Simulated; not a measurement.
Saddle point of C8H8O3Si, closed shell (C₄H₂O₃ (O=C1C=CC(=O)O1) + C₄H₆Si (C1=C[SiH2]C=C1) → C₈H₈O₃Si (O=C1OC(=O)C2C3C=CC([SiH2]3)C12); bonds formed: C1–C6, C4–C7), PBE0-D4/def2-TZVP structure:

C1  (-1.426, 0.102, -0.817)
C2  (-0.608, 1.182, -1.106)
C3  (0.759, 0.883, -1.278)
C4  (1.103, -0.452, -1.135)
Si5  (-0.482, -1.393, -1.402)
C6  (-0.662, -0.481, 1.240)
C7  (0.679, -0.775, 1.070)
C8  (1.444, 0.410, 1.491)
O9  (2.616, 0.577, 1.605)
O10  (0.533, 1.412, 1.776)
C11  (-0.748, 0.890, 1.768)
O12  (-1.684, 1.519, 2.148)
H13  (-2.486, 0.238, -0.640)
H14  (-0.957, 2.209, -1.072)
H15  (1.496, 1.673, -1.381)
H16  (2.134, -0.772, -1.222)
H17  (-0.717, -1.635, -2.852)
H18  (-0.664, -2.659, -0.651)
H19  (-1.471, -1.179, 1.394)
H20  (1.140, -1.750, 1.065)
(Å)

Energies are electronic, without zero-point energy. Barriers and step energies count from the start structure reached by relaxing down the imaginary mode; all methods use the PBE0-D4 structures, on which another method's saddle can fall below an end. Computed with an electronic-structure code (basis: def2-TZVPP, with def2-QZVPP for the basis limit); correlated methods freeze the cores. B3LYP uses VWN-RPA correlation. Extrapolation: Hartree–Fock as exp(−7.88 √X), correlation as X^−2.97.

```tsv
method	barrier (kJ/mol)	step energy (kJ/mol)
SPW92	-5.7	-167.9
PBE-D4	24.3	-110.6
BLYP-D4	41.1	-57.6
r2SCAN-D4	32.4	-106.1
B97M-V	54.8	-97.1
PBE0-D4	?	-135.5
B3LYP-D4	52.8	-80.8
r2SCAN0-D4	41.5	-128.3
BHLYP-D4	?	-101.4
CAM-B3LYP-D4	66.3	-105.3
wB97X-V	63.5	-137.4
wB97M-V	?	-122.9
B2PLYP	53.7	-92.8
PBE-QIDH	34.0	-152.6
RPA on PBE	52.5	-117.4
HF	145.2	-75.1
MP2	10.8	-136.1
CCSD	75.9	-117.6
CCSD(T)	54.0	-115.4
```

Question: Fill in the withheld barriers. (Judge from chemistry; the value comes from the calculation.)

Answer: By the calculation: BHLYP-D4 72.8; PBE0-D4 35.6; wB97M-V 58.6 kJ/mol. Each is the energy of the saddle less that of the start structure, by the same method.

For comparison, the barrier by CCSD(T) at an estimated basis limit (MP2 extrapolated from triple and quadruple zeta, plus CCSD(T) − MP2 in triple zeta) is 54.6 kJ/mol.

T1 diagnostic: at most 0.016. The restricted Hartree–Fock reference is unstable towards an unrestricted one at one or more of these structures.

For scale, one of the runs: CCSD(T)/def2-TZVPP, 495 basis functions, launched by `dft run in.yaml --threads 4 --pin off --events-out ev --progress --plain --max-ram 66560MiB --backend cuda --devices 0, --max-vram 37GiB`. Hardware: 4 CPU threads of an AMD EPYC 7R13 and a share of one NVIDIA H100, shared host. Wall time 66 s; peak host memory 2.8 GiB.
